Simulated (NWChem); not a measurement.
|  | SMILES | formula | geometry optimised at |
|---|---|---|---|
| A | [O]=[W]([NH2])([OH])=[S] | WNH3SO2 | PBE0/def2-SVP |
| B | [SiH3]B(Cl)Cl | BSiH3Cl2 | PBE0/def2-SVP |
| C | [F][Pb][Br] | PbBrF, singlet | PBE0/def2-SVP |
| D | ClI | ICl | PBE-D3(BJ)/def2-SVP |

Rank by dipole moment, lowest first, as NWChem gives it at PBE/def2-SVP; def2 core potentials past Kr. Flexible species stand in one conformer each, which need not be the lowest.

B (0.03 D), D (1.31 D), A (3.68 D), C (4.07 D)
